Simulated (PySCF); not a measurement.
Isomers of C6H11OPSi, mass 158.032 u with the commonest isotopes. Computed with PBE0/pcSseg-1 in PySCF (dipole) on a GFN2-xTB geometry, gas phase. One conformer each, none proved a minimum here; rigid rotors.

Question: Order these by out-of-plane moment Σ m c² = (Ia + Ib − Ic)/2, smallest first.
A. `[CH2:1]=[CH:2][C:3]1=[C:4]([SiH3:5])[CH2:6][P@H:7](=[O:8])[CH2:9]1` with C1–C2–C3–C4 174°, C3–C4–C6–P7 -21°, C4–C6–P7–O8 153°, C6–P7–C9–C3 -26°, C2–C3–C9–P7 -162°
B. `[CH3:1][c:2]1[cH:3][p:4]([CH2:5][OH:6])[cH:7][c:8]1[SiH3:9]` with C3–P4–C5–O6 49°, P4–C5–O6–H -53°
C. `[CH3:1][O:2][c:3]1[c:4]([SiH3:5])[cH:6][cH:7][p:8]1[CH3:9]` with C1–O2–C3–C4 174°
D. `C[Si](C)(C)C1=COC=P1`
E. `[CH3:1][P:2]([CH2:3][SiH3:4])[c:5]1[cH:6][cH:7][cH:8][o:9]1` with C1–P2–C3–Si4 -66°, C1–P2–C5–C6 -147°
F. `[O:1]=[P:2]1([CH2:3][SiH3:4])[CH:5]=[CH:6][CH2:7][CH:8]=[CH:9]1` with O1–P2–C3–Si4 61°, O1–P2–C5–C6 -147°, C5–C6–C7–C8 32°, C6–C7–C8–C9 -32°, O1–P2–C9–C8 147°
G. `[CH2:1]=[CH:2][C:3](=[CH2:4])[Si@@:5]1([PH2:6])[CH2:7][CH2:8][O:9]1` with C1–C2–C3–C4 176°, C2–C3–Si5–P6 -55°, C3–Si5–P6–H -3° and -96°
H. `C[Si](C)(C)c1occp1`

Answer: A (14.08 u·Å²), C (38.42 u·Å²), H (82.52 u·Å²), D (82.89 u·Å²), E (88.88 u·Å²), F (92.42 u·Å²), B (100.69 u·Å²), G (105.02 u·Å²).

Question: Order these by rotational constant A, smallest first.
A. `[CH3:1][c:2]1[cH:3][p:4]([CH2:5][OH:6])[cH:7][c:8]1[SiH3:9]` with C3–P4–C5–O6 49°, P4–C5–O6–H -53°
B. `[O:1]=[P:2]1([CH2:3][SiH3:4])[CH:5]=[CH:6][CH2:7][CH:8]=[CH:9]1` with O1–P2–C3–Si4 61°, O1–P2–C5–C6 -147°, C5–C6–C7–C8 32°, C6–C7–C8–C9 -32°, O1–P2–C9–C8 147°
C. `[CH2:1]=[CH:2][C:3](=[CH2:4])[Si@@:5]1([PH2:6])[CH2:7][CH2:8][O:9]1` with C1–C2–C3–C4 176°, C2–C3–Si5–P6 -55°, C3–Si5–P6–H -3° and -96°
D. `[CH3:1][P:2]([CH2:3][SiH3:4])[c:5]1[cH:6][cH:7][cH:8][o:9]1` with C1–P2–C3–Si4 -66°, C1–P2–C5–C6 -147°
E. `C[Si](C)(C)C1=PC=CO1`
F. `[CH2:1]=[CH:2][C:3]1=[C:4]([SiH3:5])[CH2:6][P@H:7](=[O:8])[CH2:9]1` with C1–C2–C3–C4 174°, C3–C4–C6–P7 -21°, C4–C6–P7–O8 153°, C6–P7–C9–C3 -26°, C2–C3–C9–P7 -162°

Answer: C (1349 MHz), F (1535 MHz), D (1612 MHz), A (1817 MHz), E (1921 MHz), B (1963 MHz).

Question: Order these by dipole moment, smallest first.
A. `[CH2:1]=[CH:2][C:3]1=[C:4]([SiH3:5])[CH2:6][P@H:7](=[O:8])[CH2:9]1` with C1–C2–C3–C4 174°, C3–C4–C6–P7 -21°, C4–C6–P7–O8 153°, C6–P7–C9–C3 -26°, C2–C3–C9–P7 -162°
B. `[CH3:1][c:2]1[cH:3][p:4]([CH2:5][OH:6])[cH:7][c:8]1[SiH3:9]` with C3–P4–C5–O6 49°, P4–C5–O6–H -53°
C. `[O:1]=[P:2]1([CH2:3][SiH3:4])[CH:5]=[CH:6][CH2:7][CH:8]=[CH:9]1` with O1–P2–C3–Si4 61°, O1–P2–C5–C6 -147°, C5–C6–C7–C8 32°, C6–C7–C8–C9 -32°, O1–P2–C9–C8 147°
D. `[CH2:1]=[CH:2][C:3](=[CH2:4])[Si@@:5]1([PH2:6])[CH2:7][CH2:8][O:9]1` with C1–C2–C3–C4 176°, C2–C3–Si5–P6 -55°, C3–Si5–P6–H -3° and -96°
E. `[CH3:1][P:2]([CH2:3][SiH3:4])[c:5]1[cH:6][cH:7][cH:8][o:9]1` with C1–P2–C3–Si4 -66°, C1–P2–C5–C6 -147°
F. `[Si](C)(c1pcco1)(C)C`
G. `[CH3:1][O:2][c:3]1[c:4]([SiH3:5])[cH:6][cH:7][p:8]1[CH3:9]` with C1–O2–C3–C4 174°

Answer: E (0.79 D), F (1.13 D), B (1.27 D), D (1.64 D), G (2.52 D), A (3.79 D), C (5.00 D).

```csv
SMILES,point group,Ia (u·Å²),Ib (u·Å²),Ic (u·Å²),κ,μa (D),μb (D),μc (D)
C=CC(=C)[Si@@]1(P)CCO1,C1,374.71,489.59,654.26,-0.10,1.18,0.91,0.70
O=P1(C[SiH3])C=CCC=C1,C1,257.47,585.24,657.88,-0.84,2.67,3.49,2.38
Cc1cp(CO)cc1[SiH3],C1,278.15,626.20,702.97,-0.84,0.15,1.23,0.27
C[Si](C)(C)c1cocp1,near Cs,261.25,643.29,738.76,-0.84,0.67,1.06,0.00
C=CC1=C([SiH3])C[P@H](=O)C1,C1,329.18,569.36,870.37,-0.36,3.66,0.59,0.79
CP(C[SiH3])c1ccco1,C1,313.52,512.18,647.94,-0.50,0.61,0.38,0.31
C[Si](C)(C)c1occp1,C1,263.13,620.95,719.03,-0.82,0.11,1.12,0.00
COc1c([SiH3])ccp1C,C1,311.58,506.56,741.30,-0.33,2.09,0.92,1.08
```

Run times: 8 timed runs behind this (PBE0/pcSseg-1 NMR shielding; inputs of 20 atoms) took 40 s to 2.8 min of wall time each (median 52 s), on one thread of various Arm Neoverse and Intel Xeon processors (where recorded). Some hosts were shared with other jobs.
